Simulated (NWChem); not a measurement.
|  | SMILES | formula | geometry optimised at |
|---|---|---|---|
| A | [SH][GeH3] | GeH4S | PBE-D3(BJ)/def2-SVP |
| B | OB(O)O[SiH3] | BSiH5O3 | PBE0/def2-SVP |
| C | [W](=[S])([F])([OH])=[NH] | WNH2SOF | PBE0/def2-SVP |
| D | C=C(F)C(=C)Cl | C4H4ClF | PBE0/def2-SVP |

Q: Rank by dipole moment, lowest first, as NWChem gives it at Hartree-Fock/def2-SVP; def2 core potentials past Kr. Flexible species stand in one conformer each, which need not be the lowest.

A: D (0.28 D), A (1.54 D), B (3.28 D), C (3.92 D)
